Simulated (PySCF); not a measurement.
Polarisability and C₆ of Ra (radium, neutral)

[Rn] 7s2, closed-shell 1S. Calculation: PySCF 2.14, in aug-cc-pwCVTZ-X2C (12s11p9d5f, 125 functions); scalar relativity by spin-free X2C-1e. Coupled (time-dependent) response in atomic units; α is the mean over directions.

```tsv
method	mean α (bohr³)	C₆ (like pair)	S(−4)
B3LYP	233.9	4559	22490
```

S(−4) is the Cauchy moment in α(ω) = α(0) + S(−4) ω² + …

Reference α: 246 ± 4 bohr³ (recommended; Schwerdtfeger and Nagle, table of static dipole polarizabilities (2023 update)).

α(iu) at B3LYP:

| u (hartree) | α(iu) (bohr³) |
| --- | --- |
| 0 | 233.9 |
| 0.0500 | 189.3 |
| 0.100 | 123.4 |
| 0.200 | 57.36 |
| 0.300 | 34.35 |
| 0.500 | 18.41 |
| 0.750 | 11.28 |
| 1.00 | 7.823 |
| 1.50 | 4.521 |
| 2.00 | 3.010 |
| 3.00 | 1.665 |
| 5.00 | 0.7499 |

A single London oscillator, α(iu) = α/(1 + u²/ω²), gives C₆ = (3/4) ω α². Matching the computed C₆ needs ω = 4 × 4559 / (3 × 233.9²) = 0.111 hartree.

Spin-orbit coupling, which splits the p, d and f shells strongly at this Z, is absent.
